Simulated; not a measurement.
Reactions of `CB(C)[SiH2]F`.

Program: an electronic-structure code. Geometries: PBE0-D4/def2-TZVP. ΔE: electronic, gas phase. CBS: MP2 limit from def2 TZ/QZ plus the TZ coupled-cluster correction, frozen cores. This one scheme is used for every species, atoms too. DFT in def2-TZVPP. Open shells (•) are unrestricted, without spin–orbit coupling. Spin–orbit coupling would lower the free atoms: a little for B, C, F, Si. Each species was taken in one conformer, which may not be the lowest.

```tsv
reaction	r2SCAN-D4 (eV)	ωB97M-V (eV)	CCSD(T)/CBS(def2) (eV)
`CB(C)[SiH2]F` → `C[B]C`• + `F[SiH2]`•	3.59	3.95	3.92
`CB(C)[SiH2]F` + `O[SiH2]S` → `O[SiH2]S[SiH2]F` + `CBC`	-0.93	-0.96	-0.95
`CB(C)[SiH2]F` → `B[Si](C)(C)F`	0.14	0.10	0.08
`CB(C)[SiH2]F` + H–F → `F[SiH2]F` + `CBC`	-1.78	-1.82	-1.77
`CB(C)[SiH2]F` → B• + 2 C• + F• + 8 H• + Si•	50.49	50.40	50.21
`CB(C)[SiH2]F` + CH₄ → `C[SiH2]B(C)C` + H–F	1.48	1.45	1.40
`CB(C)[SiH2]F` → `CB(C)F` + `[SiH2]`	2.14	1.85	1.96
`CB(C)[SiH2]F` → `CB[SiH](C)F`	0.08	0.06	0.06
`CB(C)[SiH2]F` + BH₃ → `BB(C)[SiH2]F` + CH₄	-0.22	-0.09	-0.07
`CB(C)[SiH2]F` + `CS[SiH](N)F` → `CSB(C)C` + `N[SiH](F)[SiH2]F`	-0.34	-0.31	-0.34
```

Largest T1 diagnostic: 0.014, for `F[SiH2]`•.

Wall times of runs on species here (2 to 16 atoms): PBE0-D4/def2-TZVPP single point (19 runs), 0.15 to 4.7 s each; PBE0-D4/def2-TZVP vibrational analysis (13 runs), 0.9 s to 5.2 min each. They ran on 2 to 4 threads of various AMD EPYC, Arm Neoverse and Intel Xeon processors (where recorded). Some hosts were shared with other jobs. The program was a development build.
